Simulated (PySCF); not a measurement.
## Correlation energy of In (indium, neutral)

[Kr] 4d10 5s1 5p1 6s1, high-spin 4P determinant (an excited configuration). Calculation: PySCF 2.14, in aug-cc-pVQZ-DK3 (9s8p6d3f2g, 102 functions); scalar relativity by spin-free X2C-1e. Frozen: [Kr] 4d10; 3 electrons correlated.

```
  level  correlation energy (mhartree)
   CCSD                          -9.49
    (T)                          -0.11
CCSD(T)                          -9.60
```

Diagnostics: T1 = 0.016, D1 = 0.0370, largest double amplitude 0.040.

Question: Is a single reference adequate?

Answer: Yes, within this model without spin-orbit coupling: T1 lies below 0.03 and no double amplitude reaches 0.07.
